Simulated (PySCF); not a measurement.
C2H4BBrF2.
Atom-mapped SMILES: `[F:1][B:2]([F:3])[CH2:4][CH2:5][Br:6]` (hydrogens: H7, H8 on C4; H9, H10 on C5)

Computed, not measured: PBE0-D3(BJ)/def2-SVP geometry optimisation, gas phase in PySCF 2.14.0.

List the bond lengths, angles and torsions at this level.

| bond | length (Å) | order |
| --- | --- | --- |
| F1–B2, B2–F3 | 1.320 | single |
| B2–C4 | 1.567 | single |
| C4–C5 | 1.511 | single |
| C5–Br6 | 1.948 | single |
| C4–H7, C4–H8 | 1.104 | single |
| C5–H9, C5–H10 | 1.098 | single |

Bonds in one row agree within 0.01 Å and their mean is given. Orders are formal, as drawn. A selection of angles:
| angle | degrees |
| --- | --- |
| F1–B2–F3 | 116.5 |
| F1–B2–C4 | 122.5 |
| F3–B2–C4 | 121.0 |
| B2–C4–C5 | 114.6 |
| B2–C4–H7 | 108.4 |
| C5–C4–H7 | 111.1 |
| H7–C4–H8 | 104.6 |
| C4–C5–Br6 | 112.3 |
| C4–C5–H9 | 112.2 |
| Br6–C5–H9 | 105.5 |
| H9–C5–H10 | 108.3 |

Torsions: F1–B2–C4–C5 8° (synperiplanar); B2–C4–C5–Br6 -179° (antiperiplanar). The mirror-image conformer, all signs reversed, is as good.

B2 (three-coordinate boron) is planar (angles 122.5°, 121.0° and 116.5°, sum 360.0°, 0.00 Å off the plane of its three neighbours).

Point group: near Cs, missed by 0.29 Å at most; the miss may be what the optimiser left on a soft mode. Not checked by PBE0-D3(BJ)/def2-SVP frequencies. The numbers are those of one conformer.

Run time: the PBE0-D3(BJ)/def2-SVP geometry optimisation behind this (10 atoms in its input) took 35 s (wall time) on one thread of Arm Neoverse V2, with a peak memory of 0.47 GiB. The host was shared with other jobs, which can slow a run.
